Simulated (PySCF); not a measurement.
Constitutional and geometric isomers with formula H6OSi3. Gas-phase values, no solvent. One relaxed conformer stands for each flexible species; it need not be the lowest. Strings in code marks are SMILES.

These are r2SCAN-D4/def2-TZVP in PySCF 2.14.0 values and carry that method's errors. All candidates: neutral, multiplicity 1. Delta-SCF ions had no search for a lower state. Excitations are Tamm–Dancoff values on a coarser integration grid. The basis has no diffuse functions, so Rydberg states are missing or too high.

```yaml
vertical ionisation energy (Delta-SCF): 7.62 eV
brightest of the four lowest singlets (TDA): 4.18 eV
HOMO–LUMO gap: 2.54 eV
```

Task: Say which member has these values.
A. `[SiH3][Si@@H]1O[SiH2]1`
B. `O1[SiH2][SiH2][SiH2]1`
C. `O[Si](=[SiH2])[SiH3]` (H–O–Si–Si torsion 29°)
D. `O/[SiH]=[SiH]/[SiH3]` (H–O–Si–Si torsion 22°)

Result: C, `O[Si](=[SiH2])[SiH3]` (H–O–Si–Si torsion 29°). The others give `[SiH3][Si@@H]1O[SiH2]1`: 8.73 eV, 5.26 eV, 4.23 eV; `O1[SiH2][SiH2][SiH2]1`: 9.20 eV, 5.51 eV, 5.19 eV; `O/[SiH]=[SiH]/[SiH3]` (H–O–Si–Si torsion 22°): 7.86 eV, 4.25 eV, 2.79 eV
